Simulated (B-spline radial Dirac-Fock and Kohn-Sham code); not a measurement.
## Core and valence levels of Pa

System: the Pa atom, [Rn] 5f3 7s2 (an excited configuration); nuclear rms radius 5.6995 fm (A = 231).

Level of theory: Dirac-Fock energy differences between relaxed states, corrected for Breit and QED terms; a radial atomic solver. Correlation energy is missing from these numbers. Energies are counted from the vacuum level.

All terms are in eV, carry their sign (relaxation lowers the binding energy) and add up to the binding energy; ⟨r⟩ is the mean radius of the orbital in the initial state.

```csv
subshell,−ε (Koopmans),relaxation,Gaunt,retardation,self-energy,vacuum polarisation,binding energy,⟨r⟩ (bohr)
K,113408.0,-105.73,-511.18,49.28,-326.49,80.28,112594.2,0.014
L1,21276.0,-64.27,-61.65,4.75,-52.93,12.51,21114.4,0.057
L2,20480.6,-70.00,-104.22,10.07,-4.31,1.39,20313.5,0.047
L3,16850.9,-64.15,-66.45,15.71,-4.80,-0.38,16730.8,0.057
M1,5430.2,-37.39,-12.06,0.91,-12.42,2.92,5372.1,0.149
M2,5069.8,-38.96,-20.51,1.63,-1.31,0.36,5011.0,0.141
M3,4227.1,-35.73,-12.59,3.15,-1.25,-0.12,4180.6,0.159
M4,3657.3,-39.39,-9.12,0.88,0.82,-0.13,3610.4,0.137
M5,3486.7,-38.32,-6.36,0.96,0.38,-0.13,3443.2,0.142
N1,1415.2,-18.41,-2.70,0.20,-3.27,0.77,1391.8,0.326
N2,1252.3,-18.55,-4.71,0.36,-0.27,0.08,1229.2,0.324
N3,1031.1,-16.84,-2.58,0.74,-0.26,-0.04,1012.1,0.359
N4,769.9,-17.08,-1.43,0.11,0.25,-0.04,751.7,0.357
N5,728.8,-16.57,-0.78,0.14,0.15,-0.04,711.6,0.367
N6,384.7,-17.29,0.15,-0.10,0.22,-0.03,367.6,0.359
N7,374.2,-17.02,0.44,-0.09,0.18,-0.03,357.7,0.364
O1,322.4,-8.49,-0.55,0.03,-0.77,0.18,312.8,0.687
O2,257.4,-8.18,-0.94,0.06,-0.03,0.01,248.3,0.717
O3,206.2,-7.31,-0.45,0.15,-0.02,-0.02,198.6,0.792
O4,107.8,-6.42,-0.13,0.00,0.08,-0.01,101.4,0.896
O5,100.1,-6.15,-0.01,0.01,0.06,-0.01,93.99,0.924
"O6,7",4.30,-2.67,0.09,-0.02,0.04,-0.01,1.73,1.738
P1,52.97,-2.67,-0.10,0.01,-0.14,0.03,50.10,1.551
P2,32.49,-2.38,-0.14,0.01,0.01,0.00,29.99,1.732
P3,23.83,-1.86,-0.06,0.02,0.01,-0.01,21.94,1.976
Q1,4.95,-0.20,-0.01,0.00,-0.01,0.00,4.74,4.646
```

For the deepest level, K (1s), the Breit terms make up -0.410 % of the binding energy, QED -0.219 % and orbital relaxation -0.094 %.

Spin-orbit splittings: 2p 3582.7 eV, 3p 830.4 eV, 3d 167.1 eV, 4p 217.1 eV, 4d 40.03 eV, 4f 9.94 eV, 5p 49.75 eV, 5d 7.36 eV.

Values without a named source are computed, but for edge energies of neutral atoms, which are taken from tables.
